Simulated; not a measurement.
Reaction (cleavage of the Al–B bond): `CO[SiH2][BH][AlH2]` + `C=CCO` → `C=CC[O][AlH2]` + `B[SiH2]OC`

Calculated with an electronic-structure code (gas phase, PBE0-D4/def2-TZVP geometries, no zero-point term in ΔE). CBS: MP2 limit from def2 TZ/QZ plus the TZ coupled-cluster correction, frozen cores. DFT in def2-TZVPP. Each species was taken in one conformer, which may not be the lowest.

```
             species  PBE0 energy (Eh)
`CO[SiH2][BH][AlH2]`        -674.53347
             `C=CCO`        -192.96915
     `C=CC[O][AlH2]`        -435.92132
         `B[SiH2]OC`        -431.63336
```

**Question.** Work out ΔE.

**Answer.** ΔE = (-435.92132) + (-431.63336) − (-674.53347) − (-192.96915) = -0.05206 Eh = -136.7 kJ/mol. CCSD(T)/CBS gives -152.0 kJ/mol.

Largest T1 diagnostic among the species: 0.013.

From PBE to PBE0 (25 % exact exchange), in def2-TZVPP and without D4, ΔE moves by −5.3 kJ/mol. In def2-TZVPP, CCSD(T) changes the Hartree–Fock value by +16.2 kJ/mol (the triples alone add +1.9 kJ/mol) and MP2 changes it by +5.3 kJ/mol.

Wall times of runs on species here (10 to 13 atoms): PBE0-D4/def2-TZVPP single point (4 runs), 1.4 to 3.7 s each; CCSD(T)/def2-TZVPP single point (4 runs), 45 s to 5.8 min each. They ran on 2 to 4 threads of Arm Neoverse V1 or Arm Neoverse V2. The hosts were shared, and the program was a development build.
